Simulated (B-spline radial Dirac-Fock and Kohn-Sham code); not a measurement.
## Photoemission from Np at 5980 eV, detector at θ = 60°, φ = 180°

System: the Np atom, configuration [Rn] 5f4 6d1 7s2. The computed values come from a B-spline atomic structure program: Dirac-Hartree-Slater photoionisation with a Latter tail; cross sections with all multipoles, angular parameters from the dipole term and its interference with E2. Thresholds are tabulated edges, those marked * orbital energies of the model. For linearly polarised light dσ/dΩ = σ/(4π) [1 + β P₂(cos θ) + (δ + γ cos²θ) sin θ cos φ], with θ from the polarisation vector and φ the angle between the beam and the projection of the electron momentum on the plane normal to the polarisation. The dipole factor is 1 + βP₂ and the non-dipole term is the rest of the bracket. Open shells are filled statistically over j.

```
subshell  threshold (eV)  σ (kb)     β      γ       δ  dipole factor  non-dipole term  dσ/dΩ (kb/sr)
      3s          5739.0    11.1  1.70   1.94   0.005          0.787           -0.425          0.321
   3p1/2          5366.0    16.7  1.09   0.71   0.145          0.864           -0.278          0.777
   3p3/2          4435.0    42.0  1.34   0.14   0.027          0.833           -0.053           2.61
   3d3/2          3849.0    53.6  1.11  -0.13   0.063          0.862           -0.025           3.57
   3d5/2          3664.0    71.2  1.18   0.00   0.059          0.852           -0.050           4.54
      4s          1501.0    4.00  1.79   0.35  -0.005          0.777           -0.070          0.225
   4p1/2          1328.0    5.25  1.68   0.02  -0.011          0.790           +0.005          0.332
   4p3/2          1085.0    11.2  1.70  -0.05   0.010          0.788           +0.003          0.705
   4d3/2           816.0    10.2  1.41   0.37   0.070          0.824           -0.141          0.551
   4d5/2           771.0    13.4  1.34   0.47   0.066          0.832           -0.160          0.719
   4f5/2           414.0    3.35  0.99   1.06   0.231          0.876           -0.429          0.119
   4f7/2           403.0    4.09  0.95   1.08   0.235          0.881           -0.439          0.144
      5s           338.0    1.12  1.80   0.19  -0.006          0.775           -0.037         0.0656
   5p1/2           274.0    1.34  1.72   0.00  -0.012          0.785           +0.010         0.0849
   5p3/2           206.0    2.71  1.74  -0.03   0.011          0.782           -0.003          0.168
   5d3/2           109.0    1.96  1.45   0.46   0.066          0.819           -0.156          0.103
   5d5/2           101.0    2.56  1.35   0.55   0.064          0.831           -0.174          0.134
   5f5/2           9.43*  0.0962  0.99   1.08   0.224          0.877           -0.427        0.00344
   5f7/2           8.30*   0.114  0.95   1.10   0.229          0.882           -0.436        0.00405
      6s          53.83*   0.235  1.80   0.16  -0.006          0.775           -0.030         0.0139
   6p1/2          34.95*   0.240  1.73   0.00  -0.012          0.784           +0.010         0.0152
   6p3/2          24.65*   0.439  1.75  -0.03   0.011          0.781           -0.004         0.0272
   6d3/2           4.31*  0.0139  1.45   0.47   0.066          0.819           -0.158       0.000729
   6d5/2           3.69*  0.0162  1.35   0.56   0.064          0.831           -0.176       0.000846
      7s           5.64*  0.0235  1.80   0.16  -0.006          0.775           -0.029        0.00139
```
